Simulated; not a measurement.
All-electron atom: Sr2+ in [Ar] 3d8 4s2 4p6 5p2 (not the ground configuration). Method: scalar-relativistic Kohn-Sham, r2SCAN, spin-polarised, spherical densities, finite nucleus; open shells are filled with parallel spins first (spin-orbit coupling, left out, can overturn this in heavy ions); meta-GGA in the generalised Kohn-Sham scheme; Fermi nuclear charge, rms radius 4.224 fm; computed with a radial shooting solver on a logarithmic mesh with Libxc functionals.

Local quantities along the radius. ELF = 1/(1 + alpha^2) is the electron localisation function; alpha = (tau - tau_W)/tau_unif compares the Pauli kinetic energy density with that of the uniform gas (summed over spins); s = |grad rho|/(2 (3 pi^2)^(1/3) rho^(4/3)) is the reduced gradient; 4 pi r^2 rho is in e/bohr; r v_xc is r times the local exchange-correlation potential of spin up (hartree bohr, multiplicative part alone). tau is taken from the large components.

| r (bohr) | ELF | alpha | s | 4 pi r^2 rho | r v_xc |
|---|---|---|---|---|---|
| 0.002723 | 1.000 | 0.02173 | 0.5052 | 3.519 | -0.1407 |
| 0.003603 | 0.999 | 0.02331 | 0.4854 | 5.637 | -0.1704 |
| 0.004805 | 0.999 | 0.02606 | 0.4759 | 8.948 | -0.2090 |
| 0.006409 | 0.999 | 0.03061 | 0.4768 | 13.78 | -0.2568 |
| 0.008548 | 0.999 | 0.03825 | 0.4884 | 20.37 | -0.3143 |
| 0.0114 | 0.997 | 0.05178 | 0.5125 | 28.56 | -0.3811 |
| 0.01521 | 0.994 | 0.07762 | 0.5515 | 37.32 | -0.4559 |
| 0.02012 | 0.983 | 0.1301 | 0.6067 | 44.41 | -0.5346 |
| 0.02683 | 0.939 | 0.2556 | 0.6796 | 47.64 | -0.6211 |
| 0.03579 | 0.757 | 0.5673 | 0.7421 | 45.54 | -0.6608 |
| 0.04774 | 0.416 | 1.185 | 0.6936 | 40.96 | -0.5573 |
| 0.06367 | 0.309 | 1.494 | 0.4521 | 40.76 | -0.6976 |
| 0.08492 | 0.526 | 0.9502 | 0.2899 | 48.82 | -0.8542 |
| 0.1133 | 0.759 | 0.5631 | 0.3584 | 57.36 | -1.021 |
| 0.1499 | 0.750 | 0.5777 | 0.5264 | 53.10 | -1.079 |
| 0.1999 | 0.398 | 1.230 | 0.6249 | 37.98 | -0.9069 |
| 0.2666 | 0.279 | 1.608 | 0.3069 | 32.15 | -0.9130 |
| 0.3556 | 0.657 | 0.7232 | 0.2405 | 38.76 | -1.367 |
| 0.4742 | 0.776 | 0.5372 | 0.4790 | 35.19 | -1.399 |
| 0.6325 | 0.489 | 1.022 | 0.7972 | 18.91 | -1.135 |
| 0.8369 | 0.182 | 2.122 | 0.6022 | 9.665 | -0.9511 |
| 1.116 | 0.679 | 0.6881 | 0.3973 | 8.820 | -1.157 |
| 1.489 | 0.835 | 0.4448 | 0.7946 | 6.144 | -1.172 |
| 1.986 | 0.271 | 1.642 | 1.440 | 2.222 | -0.5512 |
| 2.648 | 0.145 | 2.430 | 0.8264 | 0.9260 | -0.6203 |
| 3.532 | 0.663 | 0.7123 | 0.8680 | 0.7912 | -0.9333 |
| 4.674 | 0.580 | 0.8505 | 2.073 | 0.3587 | -0.8194 |
| 6.233 | 0.142 | 2.462 | 5.826 | 0.05367 | 0.08123 |
| 8.314 | 0.003 | 17.32 | 22.57 | 0.002154 | -0.1233 |

On this mesh the ELF has minima near r = 0.064, 0.23, 0.84, 2.3 bohr, which separate the shells, and maxima near 0.13 (0.79), 0.47 (0.78), 1.5 (0.83), 4.1 (0.68).

Self-consistent cycle (total energy in hartree, residual of the potential): 1: -3166.443634, 4e+00; 2: -3167.534400, 2e+00; 3: -3168.012133, 5e-01; 4: -3168.045033, 3e-02; 5: -3168.045656, 8e-03; 6: -3168.045741, 9e-04; 7: -3168.045740, 4e-04; 8: -3168.045739, 1e-04; 9: -3168.045740, 5e-05; 10: -3168.045740, 5e-05; 11: -3168.045740, 1e-05; 12: -3168.045740, 2e-06.

The calculation behind this needed 0.27 s of wall time on one thread of Arm Neoverse N1. The host was shared, so the time is rough.
